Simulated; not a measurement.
Reactions of C$_{2}$H$_{6}$ClFGe (`[CH3][Ge]([CH3])([F])[Cl]`).

Calculated with an electronic-structure code (gas phase, PBE0-D4/def2-TZVP geometries, no zero-point term in ΔE). CCSD(T)/CBS adds triple-zeta CCSD(T) − MP2 to the extrapolated MP2 energy (def2 sets, frozen cores). This one scheme is used for every species. Functionals use def2-TZVPP. B3LYP here is the variant with VWN-RPA as its local correlation; programs differ in this. For Ge, Se outer-core shells are correlated without core-valence functions, which leaves a few kJ/mol of doubt a bond. Scalar relativity is left out up to krypton. One conformer a species, not always the lowest.

| reaction | CCSD(T)/CBS(def2) (eV) |
| --- | --- |
| `[CH3][Ge]([CH3])([F])[Cl]` → `CCl` + `[CH3][Ge][F]` | 2.74 |
| `[CH3][Ge]([CH3])([F])[Cl]` → `C[C](F)(Cl)[GeH3]` | 3.57 |
| `[CH3][Ge]([CH3])([F])[Cl]` + `C=CCN` → `[CH3][Ge]([NH2])([F])[Cl]` + `C=CCC` | -0.61 |
| `[CH3][Ge]([CH3])([F])[Cl]` + NH₃ → `[CH3][Ge]([NH2])([F])[Cl]` + CH₄ | ? |
| `[CH3][Ge]([CH3])([F])[Cl]` + H₂O → `[CH3][Ge]([CH3])([OH])[F]` + HCl | 0.43 |
| `[CH3][Ge]([CH3])([F])[Cl]` + H₂O → `[CH3][Ge]([OH])([F])[Cl]` + CH₄ | -0.49 |
| `[CH3][Ge]([CH3])([F])[Cl]` + `COB(O)O` → `COB(O)OC` + `[CH3][GeH]([F])[Cl]` | ? |
| `[CH3][Ge]([CH3])([F])[Cl]` + `C[SeH]` → `C[Se][Ge]([CH3])([F])[Cl]` + CH₄ | ? |
| `[CH3][Ge]([CH3])([F])[Cl]` + H₂ → `[CH3][GeH]([F])[Cl]` + CH₄ | -0.19 |

Q: Fill in the missing values. (An estimate is asked.)

A: the program gave: `[CH3][Ge]([CH3])([F])[Cl]` + NH₃ → `[CH3][Ge]([NH2])([F])[Cl]` + CH₄: -0.24 eV; `[CH3][Ge]([CH3])([F])[Cl]` + `COB(O)O` → `COB(O)OC` + `[CH3][GeH]([F])[Cl]`: +1.10 eV; `[CH3][Ge]([CH3])([F])[Cl]` + `C[SeH]` → `C[Se][Ge]([CH3])([F])[Cl]` + CH₄: -0.68 eV.

Largest T1 diagnostic: 0.013, for `[CH3][Ge][F]`.

Wall times of runs on species here (2 to 13 atoms): PBE0-D4/def2-TZVPP single point (19 runs), 0.05 to 12 s each on 2 to 4 threads, plus one NVIDIA H100 GPU for one of the runs; PBE0-D4/def2-TZVP vibrational analysis (16 runs), 0.15 s to 5 min each on 2 to 4 threads, plus one NVIDIA H100 GPU for 2 of the runs. They ran on various AMD EPYC, Arm Neoverse and Intel Xeon processors (where recorded). Some hosts and some GPUs were shared with other jobs. The program was a development build.
